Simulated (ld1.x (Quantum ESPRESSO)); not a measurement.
## How hard is this calcium (Ca) RRKJ potential?

| Quantity | Value |
| --- | --- |
| Element | Ca (Z = 20) |
| Generator | ld1.x (Quantum ESPRESSO) 7.5 |
| Type | norm-conserving RRKJ (Kleinman–Bylander form) |
| Functional | LDA (PZ) |
| Relativity | fully relativistic |
| Frozen core | [Ne] |
| Valence charge | 10 |
| Reference configuration | 3s2 3p6 3d0 4s1.75 4p0.25 |
| Partial waves | 3s (bound): rc 1.50 bohr; 3p (bound): rc 2.10 bohr; 3d (bound, empty): rc 2.55 bohr |
| Local potential | the d channel |
| Core correction | a·sin(br)/r model core, default radius (core density twice the valence density) |
| rho0 | 0.001 |

Open shells are filled in proportion to 2j + 1 (rel_dist='average').

Occupied shells without a wave of their own: 4p, 4s. They enter only through the test configuration that unscreens the potential, and ld1.x also counts them in the model core charge.

The pseudo-atom Hamiltonian at the reference potential is diagonalised in spherical Bessel functions j_l(qr) that vanish at 20 bohr, with q² up to the cutoff. All-electron valence levels (Ry): 3s -3.4670, 4s -0.2977, 3p1/2 -2.1007, 4p1/2 -0.1181, 3p3/2 -2.0721, 4p3/2 -0.1167, 3d3/2 -0.1785, 3d5/2 -0.1772.

Problem. How do the lowest levels (Ry) of each channel move with the cutoff, and are there ghosts?

Solution.

```tsv
cutoff (Ry)	s #1	s #2	s #3	p1/2 #1	p1/2 #2	p1/2 #3	p3/2 #1	p3/2 #2	d3/2 #1	d5/2 #1	f #1	f #2	Σ f·Δε (mRy)
8	-2.9659	-0.2577	-0.0011	-1.5845	-0.0842	0.0454	-1.5719	-0.0837	0.0019	0.0019	0.0895	0.2010	4094.6
12	-2.9822	-0.2606	-0.0018	-1.9230	-0.0983	0.0405	-1.9018	-0.0975	-0.0214	-0.0214	0.0895	0.2010	2056.6
15	-3.0186	-0.2607	-0.0019	-2.0385	-0.1038	0.0387	-2.0130	-0.1029	-0.0496	-0.0496	0.0895	0.2010	1306.7
21	-3.1785	-0.2635	-0.0023	-2.0912	-0.1078	0.0374	-2.0632	-0.1067	-0.1392	-0.1392	0.0895	0.2010	674.9
25	-3.2480	-0.2667	-0.0028	-2.0994	-0.1090	0.0370	-2.0709	-0.1079	-0.1599	-0.1599	0.0895	0.2010	482.6
35	-3.3993	-0.2794	-0.0052	-2.1007	-0.1095	0.0369	-2.0721	-0.1083	-0.1769	-0.1769	0.0895	0.2010	150.5
45	-3.4511	-0.2858	-0.0064	-2.1007	-0.1095	0.0369	-2.0721	-0.1083	-0.1774	-0.1774	0.0895	0.2010	35.4
50	-3.4620	-0.2872	-0.0067	-2.1007	-0.1095	0.0369	-2.0721	-0.1083	-0.1774	-0.1774	0.0895	0.2010	11.2
60	-3.4663	-0.2878	-0.0068	-2.1007	-0.1095	0.0369	-2.0721	-0.1083	-0.1774	-0.1774	0.0895	0.2010	1.5
70	-3.4670	-0.2879	-0.0068	-2.1007	-0.1095	0.0369	-2.0721	-0.1083	-0.1774	-0.1774	0.0895	0.2010	0.1
90	-3.4670	-0.2879	-0.0068	-2.1007	-0.1095	0.0369	-2.0721	-0.1083	-0.1774	-0.1774	0.0895	0.2010	0.0
400	-3.4670	-0.2879	-0.0068	-2.1007	-0.1095	0.0369	-2.0721	-0.1083	-0.1774	-0.1774	0.0895	0.2010	0.0
```

Result: no extra level below or beside the all-electron valence levels (s, p1/2, p3/2, d3/2, d5/2, f tested); 10 mRy is reached at 55 Ry and 1 mRy at 70 Ry.

ld1.x takes every shell without a wave as core, so the model core holds the 4p, 4s electrons as well and exchange and correlation see them twice. This cancels in the reference configuration, but the file is broken for other ones, and its errors say nothing about a proper core correction. 1 of 7 tests not solved or not reliable.

The run behind this took 1.4 s of wall time on one thread (processor not recorded).
